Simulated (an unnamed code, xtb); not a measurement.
# Relative energy of two isomers of C2H8ClGeN

We compare I, `CC[NH][GeH2][Cl]`, a singlet, with II, `C[NH][Ge@H]([CH3])[Cl]`, a singlet. Both are isolated molecules in the gas phase, relaxed with B3LYP/def2-SVP, each in the lowest conformer that the search found.

Q: Estimate E(II) − E(I) at the level CCSD(T)/def2-SVP + ΔMP2/def2-TZVPP.

A: Calculated at CCSD(T)/def2-SVP + ΔMP2/def2-TZVPP: E(II) − E(I) = −8.1 kcal/mol, so structure II lies lower.

How the difference moves with the method:

| level | geometry | E(II) − E(I) (kcal/mol) | departure from the last row (kcal/mol) | job, with rough time for the two |
| --- | --- | --- | --- | --- |
| GFN2-xTB | GFN2-xTB | +5.2 | +13.3 | optimisation |
| HF/STO-3G | GFN2-xTB | −6.6 | +1.6 | single point, 0.24 s |
| r2SCAN-D4/def2-SVP | GFN2-xTB | −6.7 | +1.4 | single point, 1.1 s |
| B3LYP/def2-SVP | B3LYP/def2-SVP | −5.5 | +2.6 | optimisation, 17 s |
| HF/def2-SVP | B3LYP/def2-SVP | −5.3 | +2.8 | part of the CCSD(T) run |
| MP2/def2-SVP | B3LYP/def2-SVP | −5.5 | +2.6 | part of the CCSD(T) run |
| CCSD(T)/def2-SVP | B3LYP/def2-SVP | −4.7 | +3.4 | single point |
| CCSD(T)/def2-SVP + ΔMP2/def2-TZVPP | B3LYP/def2-SVP | −8.1 |  | single point, 14 s |

As drawn, II has 1 C–Ge, 1 C–H in place of 1 C–C, 1 Ge–H.

GFN2-xTB puts the two in the other order. The largest departure from CCSD(T)/def2-SVP + ΔMP2/def2-TZVPP is that of GFN2-xTB, 13.3 kcal/mol. The last row adds to CCSD(T) the change of the MP2 difference between the two basis sets, here −3.4 kcal/mol, a large step that makes the value less sure.

With thermal terms from frequencies at re-optimised GFN2-xTB minima (ideal gas, soft modes damped towards free rotors, one conformer each, 298.15 K, 1 atm): the zero-point term adds +0.2 kcal/mol; ΔH is −7.4 and ΔG −8.4 kcal/mol.

The correlated steps freeze 17 core orbitals; the filled d shell of Ge is correlated, in a basis made for valence electrons. Mirror images aren't counted in ΔG. Codes used: unnamed code, xtb 6.7.1; the last row on 4 threads of AMD EPYC 9R45 96-Core Processor (Zen 5) on a shared host.
